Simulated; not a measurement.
Consider the isomerisation: `CC(C)=N[SiH3]` → `C=CCN[SiH3]`.

Computed with an electronic-structure code on PBE0-D4/def2-TZVP structures; ΔE is electronic, products minus reactants. CCSD(T)/CBS adds triple-zeta CCSD(T) − MP2 to the extrapolated MP2 energy (def2 sets, frozen cores). DFT in def2-TZVPP. Each species was taken in one conformer, which may not be the lowest.

```csv
species,r2SCAN-D4 energy (Eh)
`CC(C)=N[SiH3]`,-463.92348
`C=CCN[SiH3]`,-463.90508
```

(1) Work out ΔE.

Largest T1 diagnostic among the species: 0.012.

Results:

(1) ΔE = (-463.90508) − (-463.92348) = 0.01840 Eh = +11.5 kcal/mol. CCSD(T)/CBS gives +8.6 kcal/mol.

From PBE to PBE0 (25 % exact exchange), in def2-TZVPP and without D4, ΔE moves by −0.8 kcal/mol.

Wall-clock times of runs on species here: CCSD(T)/def2-TZVPP single point (2 runs), 4.3 to 5.4 min each. They ran on 4 threads of Arm Neoverse V1 (where recorded). Some shared hosts; development build.
